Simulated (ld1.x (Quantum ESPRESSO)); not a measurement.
# Building the ultrasoft potential for H (PBE, scalar-relativistic).

H (Z = 1), ultrasoft, made with ld1.x (Quantum ESPRESSO) 7.5 (PBE, scalar-relativistic). Core none, reference 1s1. Waves: 1s (bound): rcut 0.55, rcutus 0.65 bohr; 1s channel at 3.15 Ry: rcut 0.55, rcutus 0.65 bohr; 2p channel at 0.4 Ry: rcut 0.55, rcutus 0.70 bohr; 2p channel at 0.8 Ry: rcut 0.55, rcutus 0.70 bohr. Local part: all-electron potential smoothed inside 0.65 bohr (lloc = -1). Core correction: none. Augmentation charge: PSQ, inside the norm-conserving radii.

All-electron outer shells of the reference configuration (PBE, scalar-relativistic, ld1.x):

| shell | level (eV) | outermost node (bohr) | outermost maximum (bohr) |
| --- | --- | --- | --- |
| 1s | -6.49 | – | 1.03 |

(1) Estimate the cutoffs (Ry, on a coarse ladder) from which the occupation-weighted sum of valence levels, in a spherical-Bessel basis at the reference potential, stays within 10 and 1 mRy of its value at 400 Ry.

(2) What does a ghost test show?

(3) Is the overlap operator S = 1 + Σ q|β⟩⟨β| positive definite (Bessel basis up to 400 Ry)?

Results:

(1) 30 Ry and 70 Ry.

(2) No extra level below or beside the all-electron valence levels (s, p, d, f tested).

(3) Yes: its lowest eigenvalue is 0.99 (s channel).

Cost: the run behind this took 0.37 s of wall time on one thread (processor not recorded).
